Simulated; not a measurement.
Cm XLII, configuration [Kr] 4d10 4f9.

Calculated with a radial shooting solver on a logarithmic mesh with Libxc functionals: scalar-relativistic Kohn-Sham, PBE, spin-polarised, spherical densities, finite nucleus; open shells are filled with parallel spins first (spin-orbit coupling, left out, can overturn this in heavy ions); Fermi nuclear charge, rms radius 5.8153 fm.

Energy parts (eV):
part                       energy
total                  -822907.57
kinetic                 989250.24
electron-nucleus      -2010456.56
Hartree                 210427.71
exchange-correlation    -12128.95

Orbitals (lengths in bohr, moments of r in powers of bohr; r(max) is where P^2 peaks; r(90%) holds 90 % of the orbital's charge):
| orbital | occ. | eigenvalue (eV) | <r> | <r^2> | r(max) | r(90%) |
|---|---|---|---|---|---|---|
| 1s up | 1 | -130302.5 | 0.01280 | 0.0002317 | 0.007511 | 0.0238 |
| 1s down | 1 | -130302.5 | 0.01280 | 0.0002317 | 0.007511 | 0.0238 |
| 2s up | 1 | -26056.08 | 0.05370 | 0.003439 | 0.04519 | 0.0841 |
| 2s down | 1 | -26055.79 | 0.05370 | 0.003439 | 0.04518 | 0.0841 |
| 2p up | 3 | -21612.96 | 0.05063 | 0.003146 | 0.03908 | 0.0829 |
| 2p down | 3 | -21612.68 | 0.05063 | 0.003146 | 0.03908 | 0.0829 |
| 3s up | 1 | -7825.984 | 0.1383 | 0.02192 | 0.1281 | 0.203 |
| 3s down | 1 | -7818.370 | 0.1382 | 0.02189 | 0.1280 | 0.203 |
| 3p up | 3 | -6601.748 | 0.1433 | 0.02384 | 0.1318 | 0.214 |
| 3p down | 3 | -6593.538 | 0.1432 | 0.02380 | 0.1317 | 0.214 |
| 3d up | 5 | -5611.908 | 0.1305 | 0.01988 | 0.1079 | 0.202 |
| 3d down | 5 | -5605.533 | 0.1304 | 0.01983 | 0.1078 | 0.201 |
| 4s up | 1 | -3101.288 | 0.2909 | 0.09532 | 0.2807 | 0.414 |
| 4s down | 1 | -3090.349 | 0.2912 | 0.09549 | 0.2808 | 0.414 |
| 4p up | 3 | -2685.092 | 0.3114 | 0.1098 | 0.3000 | 0.447 |
| 4p down | 3 | -2675.055 | 0.3117 | 0.1101 | 0.3001 | 0.447 |
| 4d up | 5 | -2300.436 | 0.3161 | 0.1144 | 0.2994 | 0.463 |
| 4d down | 5 | -2290.464 | 0.3166 | 0.1148 | 0.2996 | 0.463 |
| 4f up | 7 | -1921.524 | 0.2975 | 0.1011 | 0.2516 | 0.448 |
| 4f down | 2 | -1909.745 | 0.2983 | 0.1017 | 0.2521 | 0.449 |
| 5s up | 0 | -1616.872 | 0.5322 | 0.3158 | 0.5349 | 0.739 |
| 5s down | 0 | -1611.985 | 0.5333 | 0.3170 | 0.5359 | 0.741 |
| 5p up | 0 | -1449.120 | 0.5706 | 0.3641 | 0.5765 | 0.795 |
| 5p down | 0 | -1444.878 | 0.5717 | 0.3655 | 0.5776 | 0.797 |

The highest occupied level is 4f down at -1909.7 eV. The spin density at the nucleus is -124.1 e/bohr^3 (1s 0.3, 2s -27.8, 3s -258.9, 4s 162.3). Spin moment in Bohr magnetons: 5. Summed over all electrons, <r^2> = 3.319 bohr^2, which gives a Langevin (diamagnetic) susceptibility term of -2.63 x 10^-6 cm^3/mol. For comparison, the ionisation energy in NIST's Atomic Spectra Database is 1890 eV (theoretical). In exact Kohn-Sham theory the highest level is minus the ionisation energy, but local and semilocal functionals leave it too shallow, through self-interaction and a potential that decays too fast; potentials with the right tail come closer.

Time and hardware: the run behind this took 0.21 s of wall time on one thread (processor not recorded).
